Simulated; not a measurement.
Geometry optimisation of `C[SiH]([SiH3])BN`.

```yaml
crystal:
  periodic: [false, false, false]
  atoms:
    - {symbol: C, position_ang: [-1.984146, -0.046623, -0.894455]}
    - {symbol: Si, position_ang: [-0.110217, -0.026891, -0.549137]}
    - {symbol: Si, position_ang: [0.518877, -2.123976, 0.333166]}
    - {symbol: B, position_ang: [0.452466, 1.387400, 0.782097]}
    - {symbol: N, position_ang: [1.614007, 2.143216, 0.601333]}
    - {symbol: H, position_ang: [-2.260465, -0.875060, -1.576929]}
    - {symbol: H, position_ang: [-2.545510, -0.175467, 0.053081]}
    - {symbol: H, position_ang: [-2.309586, 0.907096, -1.357877]}
    - {symbol: H, position_ang: [0.640379, 0.110740, -1.860772]}
    - {symbol: H, position_ang: [0.120190, -3.262039, -0.575194]}
    - {symbol: H, position_ang: [-0.139766, -2.359568, 1.670517]}
    - {symbol: H, position_ang: [2.011361, -2.202692, 0.540741]}
    - {symbol: H, position_ang: [-0.196781, 1.580587, 1.799526]}
    - {symbol: H, position_ang: [1.942604, 2.836043, 1.277415]}
    - {symbol: H, position_ang: [2.224687, 2.056434, -0.214110]}
basis:
  gaussian: {orbitals: def2-TZVP}
hamiltonian: {xc: pbe0, dispersion: d4}
relax: {f_tol: 0.005, max_steps: 150}
```

```sh
$ dft run in.yaml --threads 4 --pin off --events-out ev --progress --plain --max-ram 10444MiB
```

It prints (some lines left out):

```
Functional definition: PBE0
mean field -19113.57130489 eV, -702.4107898109 hartree, gradient 4.0e-5 eV, S^2 0.000000; 0 other end points of the search recorded, 0 dependent functions left out
relax step   1: F+E_penalty+E_count = -19113.84834028 eV  Δ(F+E_penalty+E_count) = +0.000e0 eV  max|allowed force component| = 5.470e-1 eV/Å  Δτ_max = 0.0000 Å  (27 SCF iters, accepted)
mean field -19113.61626198 eV, -702.4124419533 hartree, gradient 1.4e-5 eV, S^2 0.000000; 0 other end points of the search recorded, 0 dependent functions left out
relax step   2: F+E_penalty+E_count = -19113.89472556 eV  Δ(F+E_penalty+E_count) = -4.639e-2 eV  max|allowed force component| = 1.344e-1 eV/Å  Δτ_max = 0.0285 Å  (32 SCF iters, accepted)
mean field -19113.61841076 eV, -702.4125209194 hartree, gradient 1.4e-5 eV, S^2 0.000000; 0 other end points of the search recorded, 0 dependent functions left out
relax step   3: F+E_penalty+E_count = -19113.89725731 eV  Δ(F+E_penalty+E_count) = -2.532e-3 eV  max|allowed force component| = 6.403e-2 eV/Å  Δτ_max = 0.0425 Å  (31 SCF iters, accepted)
mean field -19113.61951186 eV, -702.4125613841 hartree, gradient 1.4e-5 eV, S^2 0.000000; 0 other end points of the search recorded, 0 dependent functions left out
relax step   4: F+E_penalty+E_count = -19113.89831010 eV  Δ(F+E_penalty+E_count) = -1.053e-3 eV  max|allowed force component| = 2.061e-2 eV/Å  Δτ_max = 0.0280 Å  (31 SCF iters, accepted)
mean field -19113.61971972 eV, -702.4125690230 hartree, gradient 1.4e-5 eV, S^2 0.000000; 0 other end points of the search recorded, 0 dependent functions left out
relax step   5: F+E_penalty+E_count = -19113.89848573 eV  Δ(F+E_penalty+E_count) = -1.756e-4 eV  max|allowed force component| = 6.891e-3 eV/Å  Δτ_max = 0.0069 Å  (32 SCF iters, accepted)
mean field -19113.61975283 eV, -702.4125702396 hartree, gradient 1.8e-5 eV, S^2 0.000000; 0 other end points of the search recorded, 0 dependent functions left out
relax step   6: F+E_penalty+E_count = -19113.89850050 eV  Δ(F+E_penalty+E_count) = -1.478e-5 eV  max|allowed force component| = 2.984e-3 eV/Å  Δτ_max = 0.0015 Å  (23 SCF iters, accepted)
mean field -19113.61975283 eV, -702.4125702396 hartree, gradient 1.8e-5 eV, S^2 0.000000; 1 other end points of the search recorded, 0 dependent functions left out
Total energy: -19113.89854154 eV, -702.4228155358 hartree
Atom 0 at    -1.963319    -0.038996    -0.885895 Å, force     0.002984    -0.000483    -0.000668 eV/Å
Atom 1 at    -0.110248    -0.040739    -0.537134 Å, force    -0.002402    -0.001478     0.001949 eV/Å
Atom 2 at     0.516343    -2.125989     0.333782 Å, force    -0.000952     0.000044     0.000454 eV/Å
Atom 3 at     0.446648     1.377506     0.781217 Å, force    -0.001354     0.002180     0.001061 eV/Å
Atom 4 at     1.592863     2.134206     0.590784 Å, force     0.002046    -0.000101    -0.002801 eV/Å
Atom 5 at    -2.239522    -0.846868    -1.566404 Å, force    -0.000477     0.000345    -0.000106 eV/Å
Atom 6 at    -2.524318    -0.168399     0.042576 Å, force    -0.000702     0.000155    -0.000208 eV/Å
Atom 7 at    -2.271385     0.907255    -1.336571 Å, force    -0.000402     0.000484    -0.000059 eV/Å
Atom 8 at     0.635626     0.110435    -1.828891 Å, force     0.001412    -0.000225     0.000312 eV/Å
Atom 9 at     0.121714    -3.244741    -0.569559 Å, force     0.000304     0.000469    -0.000809 eV/Å
Atom 10 at    -0.133691    -2.364600     1.654018 Å, force     0.000281    -0.001319    -0.000016 eV/Å
Atom 11 at     1.990984    -2.200003     0.535458 Å, force     0.000183     0.000179    -0.000088 eV/Å
Atom 12 at    -0.185749     1.578416     1.782493 Å, force     0.001417     0.000195     0.000605 eV/Å
Atom 13 at     1.912991     2.826089     1.249115 Å, force    -0.001178    -0.000662     0.000107 eV/Å
Atom 14 at     2.189161     2.045627    -0.215588 Å, force    -0.001159     0.000217     0.000268 eV/Å
Dipole moment:     0.181995     0.434355    -0.030003 e Å
```

Hardware: 4 threads of an Arm Neoverse V2 on a shared host. Wall time 26 s, peak host memory 0.66 GiB.
